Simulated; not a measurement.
A set of 12 reactions (isomerisation), with CCSD(T)/CBS values in kJ/mol:

```tsv
reaction	ΔE
`C/C=[CH]/[GeH3]` → `C1[CH2][GeH2][CH2]1`	-9.4
`C[Se][SiH2]N` → `N[SiH2]C[SeH]`	63.4
`CC(C)[O][GaH2]` → `CC(C)=[O+][GaH3-]`	66.5
`C[Si](O)(F)S` → `CO[SiH](F)S`	110.7
`N[SiH]1BCC1` → `CN1CB[SiH2]1`	91.5
`[OH][Al]1[CH2][SiH]1O` → `O=[C]([SiH3])[AlH][OH]`	139.5
`BN(CC)[Si](C)(C)C` → `BN([SiH2]C)C(C)(C)C`	83.4
`C[C@H]1O[C@@H]1Cl` → `C=CC(O)Cl`	-41.3
`C[Si](O)(F)S` → `O[SiH](S)CF`	274.0
`CN(C)N[SiH3]` → `CN[SiH2]CN`	-120.8
`CC[SiH]F`• → `C[Si](C)F`•	-59.2
`C[Si](O)(F)S` → `OC[SiH](F)S`	229.9
```

Gas-phase electronic energies from the program, PBE0-D4/def2-TZVP geometries. CCSD(T)/CBS adds triple-zeta CCSD(T) − MP2 to the extrapolated MP2 energy (def2 sets, frozen cores). Functionals use def2-TZVPP. No spin–orbit coupling; open shells (•) take unrestricted orbitals. For Ga, Ge, Se outer-core shells are correlated without core-valence functions, which leaves a few kJ/mol of doubt a bond. Scalar relativity is left out up to krypton. One conformer a species, not always the lowest.

Q: Give the mean, mean absolute and largest difference (level minus CCSD(T)/CBS, kJ/mol) for: PBE-D4, r2SCAN-D4, PBE0-D4, ωB97X-V, ωB97M-V, PBE, PBE0, HF/def2-TZVPP, SCS-MP2/def2-TZVPP, CCSD/def2-TZVPP, CCSD(T)/def2-TZVPP, HF/def2-QZVPP, MP2/def2-QZVPP, CCSD/CBS(def2). (An estimate is asked.)

A: Computed: 
```tsv
level	mean	mean absolute	largest
PBE-D4	-2.6	8.5	-20.2
r2SCAN-D4	1.4	5.5	14.9
PBE0-D4	0.0	6.7	18.2
ωB97X-V	-2.3	7.5	19.9
ωB97M-V	-1.3	3.8	-11.0
PBE	-2.3	9.0	-20.9
PBE0	0.2	7.1	19.7
HF/def2-TZVPP	-4.1	13.9	-45.4
SCS-MP2/def2-TZVPP	-0.8	3.9	-12.3
CCSD/def2-TZVPP	-1.2	3.3	-9.3
CCSD(T)/def2-TZVPP	-1.4	3.5	-7.6
HF/def2-QZVPP	-3.8	13.9	-45.2
MP2/def2-QZVPP	3.9	6.1	13.8
CCSD/CBS(def2)	0.2	1.1	2.1
```

The largest T1 diagnostic in the set is 0.016, for `O=[C]([SiH3])[AlH][OH]` (customary mark 0.02).

CCSD(T)/CBS is a level of theory with its own doubt, and the functionals carry their triple-zeta basis error, so these figures describe this set and don't rank the functionals.

Wall times of runs on species here (10 to 24 atoms): PBE-D4/def2-TZVPP single point (22 runs), 1.1 to 10 s each on 4 threads, plus one NVIDIA H100 GPU for 2 of the runs; wB97X-V/def2-TZVPP single point (22 runs), 2.9 to 24 s each on 4 threads, plus one NVIDIA H100 GPU for 2 of the runs; MP2/def2-QZVPP single point (22 runs), 6 s to 1.7 min each on 4 threads, plus one NVIDIA H100 GPU for 2 of the runs; CCSD(T)/def2-TZVPP single point (22 runs), 28 s to 20 min each on 4 threads, plus one NVIDIA H100 GPU for 2 of the runs. They ran on various AMD EPYC, Arm Neoverse and Intel Xeon processors. The hosts and some GPUs were shared with other jobs. The program was a development build.
